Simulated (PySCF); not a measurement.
## Structure elucidation problem

The spectra below were simulated for a compound C7H7FO.

1H NMR (500 MHz, computed): δ 7.86 (m, 1H), 7.37 (m, 1H), 7.33 (m, 1H), 7.10 (m, 1H), 4.86 (dt, J = 2.0, 1.3 Hz, 2H), -0.16 (br s, 1H).

13C{1H} NMR (computed): δ 166.2 (C, d, J = 309.9 Hz), 135.5 (C, d, J = 10.8 Hz), 133.8 (CH, d, J = 5.2 Hz), 131.6 (CH, d, J = 2.3 Hz), 129.1 (CH), 119.8 (CH, d, J = 18.2 Hz), 60.8 (CH2, d, J = 6.5 Hz).

How the numbers were obtained: PBE0-D3(BJ)/def2-SVP structure, couplings computed with B3LYP/pcJ-1 (spin–dipole term only in couplings to heteroatoms), PBE0/pcSseg-1 with gauge-including orbitals, in PySCF (equivalent nuclei averaged, no relativistic terms, isolated molecule, a single conformation).

References, each an isolated molecule treated in the same way: TMS for 1H and 13C.

Which of these isomers gave the spectra?
A. COc1cccc(F)c1
B. OCc1ccccc1F
C. CO[C@@]12C=C[C@@H]1C=C2F
D. COc1ccccc1F
E. FCOc1ccccc1

## Answers

B. 

The formula gives 4 degrees of unsaturation (1 ring in the answer). 7 carbon signals for 7 carbons: no two carbons are equivalent. Carbon types of the structure: 2 × C, 4 × CH, 1 × CH2, leaving 1 H on heteroatoms. δC 166.2: aromatic carbon bearing fluorine; σ withdrawal by the attached heteroatom moves it downfield of the ring CH carbons. δC 135.5: substituted aromatic carbon. δC 133.8, 131.6, 129.1, 119.8: aromatic CH. δC 60.8: sp3 CH2 bonded to O, on an aromatic ring; the inductive effect lowers its shielding. δH 4.86: hydrogen on an sp3 CH2 bonded to O, on an aromatic ring; its carbon carries O, hence the downfield position.

The others: CO[C@@]12C=C[C@@H]1C=C2F has carbons computed at 174.5, 159.3, 148.9, 118.9, 91.3, 55.5, 47.7, with a different DEPT pattern; COc1ccccc1F has carbons computed at 159.6, 153.3, 128.7, 124.7, 121.4, 114.0, 53.8, with a different DEPT pattern; COc1cccc(F)c1 has carbons computed at 171.7, 166.1, 135.8, 117.3, 110.9, 100.3, 54.0, with a different DEPT pattern; FCOc1ccccc1 would give 5 carbon signals, not 7.

Exchangeable OH/NH protons stand at their gas-phase positions; hydrogen bonding in a real sample shifts them, mostly to higher δ. C–F couplings over four or more bonds (about 3 Hz to the para carbon of a fluoroarene) are left out. Common functionals overestimate the size of one-bond C–F couplings by tens of Hz; these are unscaled. Splittings below 1 Hz are ignored in the labels, and close J values are merged. Unscaled 3J(H,H) at this level run about 10 % above measured values. Shifts are as computed. Against solution values, carbons near 30 ppm lie about +2 ppm off and those near 130 ppm about +5 ppm. Of 1211 compounds with measured shifts, 218 miss one by over three times the rms of a fit or turn the order of signals round; such compounds aren't used in these exercises. Couplings to exchangeable protons are dropped.

Wall-clock times with 16 atoms in the input: PBE0/pcSseg-1 NMR shielding (5 runs), 19 to 25 s each; B3LYP/pcJ-1 indirect spin-spin coupling, 53 s. They ran on one thread (processor not recorded). The times give a sense of scale, and aren't a controlled comparison.
